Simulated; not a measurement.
Spin polarisation of the 6d1 shell in the rutherfordium ion Rf+. Start: [Rn] 5f14 6d(up 0.5, down 0.5) 7s2; electrons of 6d are moved from spin down to spin up, other shells keep equal spins. Method: non-relativistic Kohn-Sham, LDA (Slater exchange, Perdew-Wang correlation), spin-polarised, spherical densities, point nucleus; computed with a radial shooting solver on a logarithmic mesh with Libxc functionals. Estimate the energy gained and the exchange splitting at a moment of 1 Bohr magnetons.

Answer. At moment 1 the spin-polarisation energy is -0.132 eV and the 6d exchange splitting 0.528 eV, that is 0.528 eV per Bohr magneton; E = -I m^2/4 would give I = 0.527 eV.

Timing: two timed runs behind this took 0.27 s of wall time each, on one thread (processor not recorded).
